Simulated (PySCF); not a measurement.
silylarsine (H5AsSi), singlet, at a GFN2-xTB geometry; HF/cc-pVDZ (PySCF).

Starting point, a job that works:

Input for PySCF:
```python
from pyscf import gto, scf

mol = gto.Mole()
mol.atom = '''
    Si   -1.492962    0.170531    0.316143
    As    0.753713   -0.075921   -0.219040
    H    -2.293675   -0.779902   -0.466881
    H    -1.939011    1.525361   -0.034321
    H    -1.819090   -0.044947    1.730894
    H     0.886343   -1.320446    0.609663
    H     1.194382    0.737893    0.962948
'''
mol.basis = 'cc-pvdz'
mol.charge = 0
mol.spin = 0
mol.verbose = 4
mol.build()

mf = scf.RHF(mol)
mf.kernel()
```

It converges to -2526.00231 Eh.

Edit:
```diff
 mol.spin = 0
+mol.max_memory = 4
 mol.build()
```

Question: Predict the outcome of the edited job.

Answer: max_memory was typed in GB, but PySCF reads MB. The program accepts it and gives the same energy as the correct input, -2526.00231 Eh, so here the slip leaves the result unchanged, but the run is slower (roughly 4 s of CPU time against 0.8 s, on shared cores).

Edit:
```diff
 mol.atom = '''
-    Si   -1.492962    0.170531    0.316143
-    As    0.753713   -0.075921   -0.219040
-    H    -2.293675   -0.779902   -0.466881
-    H    -1.939011    1.525361   -0.034321
-    H    -1.819090   -0.044947    1.730894
-    H     0.886343   -1.320446    0.609663
-    H     1.194382    0.737893    0.962948
+Si   -1.49296222    0.17053097    0.31614310
+As    0.75371282   -0.07592101   -0.21903957
+H    -2.29367511   -0.77990177   -0.46688108
+H    -1.62677686    0.57697993    0.21100380
+H    -1.81909019   -0.04494677    1.73089424
+H     0.88634284   -1.32044560    0.60966261
+H     1.19438155    0.73789324    0.96294779
 '''
```

Question: What does the program do after this edit?

Answer: Atom 4 was placed far too close to atom 1. The run ends without an error, but with the wrong result: -2523.01619 Eh against -2526.00231 Eh for the correct input (2.99 Eh). Signs: nuclear repulsion 180.70 Eh in place of 167.27 Eh.

Edit:
```diff
 '''
-mol.basis = 'cc-pvdz'
+mol.basis = 'cc-pvddz'
 mol.charge = 0
```

Question: Predict the outcome of the edited job.

Answer: The basis name is misspelt as cc-pvddz. The program stops before any SCF cycle: `pyscf.lib.exceptions.BasisNotFoundError: cc-pvddz`.
